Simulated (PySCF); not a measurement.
## Shifts of the heteroatoms

Molfile (atoms numbered from 1):
```
C8H11P
     RDKit          3D

 20 20  0  0  0  0  0  0  0  0999 V2000
    3.2513   -0.0384    0.2307 C   0  0  0  0  0  0  0  0  0  0  0  0
    2.2315   -0.6701   -0.3260 C   0  0  0  0  0  0  0  0  0  0  0  0
    0.9479    0.0996   -1.3593 P   0  0  0  0  0  0  0  0  0  0  0  0
    0.7328    1.7316   -0.6274 C   0  0  0  0  0  0  0  0  0  0  0  0
   -0.4370    1.8005    0.0321 C   0  0  0  0  0  0  0  0  0  0  0  0
   -1.1553    0.5514    0.1374 C   0  0  0  0  0  0  0  0  0  0  0  0
   -2.4411    0.4492    0.8931 C   0  0  0  0  0  0  0  0  0  0  0  0
   -0.5250   -0.4831   -0.4655 C   0  0  0  0  0  0  0  0  0  0  0  0
   -1.0003   -1.8967   -0.5241 C   0  0  0  0  0  0  0  0  0  0  0  0
    4.0028   -0.5681    0.7949 H   0  0  0  0  0  0  0  0  0  0  0  0
    3.3761    1.0281    0.1509 H   0  0  0  0  0  0  0  0  0  0  0  0
    2.1329   -1.7469   -0.2551 H   0  0  0  0  0  0  0  0  0  0  0  0
    1.3835    2.5655   -0.8296 H   0  0  0  0  0  0  0  0  0  0  0  0
   -0.8257    2.7023    0.4815 H   0  0  0  0  0  0  0  0  0  0  0  0
   -2.2504    0.1434    1.9228 H   0  0  0  0  0  0  0  0  0  0  0  0
   -3.1001   -0.2894    0.4408 H   0  0  0  0  0  0  0  0  0  0  0  0
   -2.9494    1.4106    0.9124 H   0  0  0  0  0  0  0  0  0  0  0  0
   -1.1030   -2.3063    0.4814 H   0  0  0  0  0  0  0  0  0  0  0  0
   -0.3011   -2.5155   -1.0836 H   0  0  0  0  0  0  0  0  0  0  0  0
   -1.9754   -1.9571   -1.0103 H   0  0  0  0  0  0  0  0  0  0  0  0
  1  2  2  0
  2  3  1  0
  3  4  1  0
  4  5  2  0
  5  6  1  0
  6  7  1  0
  6  8  2  0
  8  9  1  0
  8  3  1  0
  1 10  1  0
  1 11  1  0
  2 12  1  0
  4 13  1  0
  5 14  1  0
  7 15  1  0
  7 16  1  0
  7 17  1  0
  9 18  1  0
  9 19  1  0
  9 20  1  0
M  END
```

Calculated, not measured (PySCF): geometry from GFN2-xTB, shielding tensors at PBE0/pcSseg-1 (GIAO). Averaged over atoms made equivalent by symmetry, fast rotation or ring inversion, a single conformation, non-relativistic Hamiltonian, gas phase.

Task: What are the ³¹P shifts?

Result: 
```json
{"atoms": "P3", "environment": "ring phosphorus", "σ (ppm)": "299.5", "δ (ppm)": "22.0"}
```

Shieldings were converted by a linear fit to measured shifts: ³¹P (scatter 18.1 ppm rms vs H3PO4, solution or neat liquid). A few per cent of atoms miss by over 2 rms, more outside the fitted compound classes.

On a 500 MHz spectrometer ³¹P resonates near 202.4 MHz, so 1 ppm is 202.4 Hz.

The PBE0/pcSseg-1 NMR shielding run behind this (20 atoms in its input) took 2.5 min (wall time) on one thread (processor not recorded).
